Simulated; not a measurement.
All-electron atom: Ho III in [Xe] 4f10.5 5f0.5 (fractional occupations, a model configuration). Method: Dirac Kohn-Sham, LDA (Slater exchange, Perdew-Wang correlation), spin-unpolarised, spherical densities, point nucleus; open shells fill j = l - 1/2 first; computed with a radial shooting solver on a logarithmic mesh with Libxc functionals.

Normalised radial functions P(r) = r R(r) (large component), r in bohr:

r          4f7/2
0.002732  0.0000
0.004451  0.0000
0.00725   0.0000
0.01181   0.0001
0.01924   0.0004
0.03134   0.0025
0.05065   0.0124
0.08252   0.0556
0.1344    0.1996
0.219     0.5319
0.3567    0.9627
0.5812    1.1022
0.9467    0.8147
1.53      0.4190
2.492     0.1433
4.06      0.0260
6.615     0.0016
10.78     0.0000
17.55     0.0000

4f7/2: eigenvalue -23.174 eV, 0 radial nodes, <r> = 0.819 bohr, 90 % of the charge inside 1.42 bohr.

Cost: the run behind this took 0.23 s (wall time) on one thread (processor not recorded).
